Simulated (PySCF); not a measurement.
# What moves σ(N)?

GIAO PBE0/pcSseg-1 on GFN2-xTB geometries (PySCF 2.14, gas phase, non-relativistic):

```tsv
SMILES	Hirshfeld charge (e) of N	σ(N) (ppm)
C=CCN(C)[SiH2]P	-0.175	241.8
CN([SiH2]P)C1CCC1	-0.177	234.6
CN([SiH2]P)C(C)(C)C	-0.171	237.3
C=CN(C)[SiH2]P	-0.146	199.0
CCN(C)[SiH2]P	-0.177	243.8
CCCN(C)[SiH2]P	-0.174	242.2
CN([SiH2]P)c1ccccc1	-0.155	211.9
CC(C)N(C)[SiH2]P	-0.173	238.2
```

Task: Fit σ(N) as a line in the Hirshfeld charge of N. How well does it hold?

Result: σ = -3.4 − 1391.8 x, with x in e; correlation -0.98, rms deviation 3.4 ppm, largest 8.3 ppm at `CN([SiH2]P)C1CCC1`. A charge says how many electrons sit at the atom, not how easily they circulate, so such a line holds only within like compounds.

Task: A further member, `CN([SiH2]P)C1CC1`, has x = -0.173. What does the line predict, and what does the calculation give?

Result: The line gives 237.4 ppm; the calculation 253.3 ppm, a difference of 15.9 ppm, outside the usual scatter of the fit.

Run times: 9 timed runs behind this (PBE0/pcSseg-1 NMR shielding; inputs of 16 to 24 atoms) took 21 to 64 s of wall time each (median 54 s), on one thread of Arm Neoverse N1 or Arm Neoverse V2. The hosts were shared with other jobs.
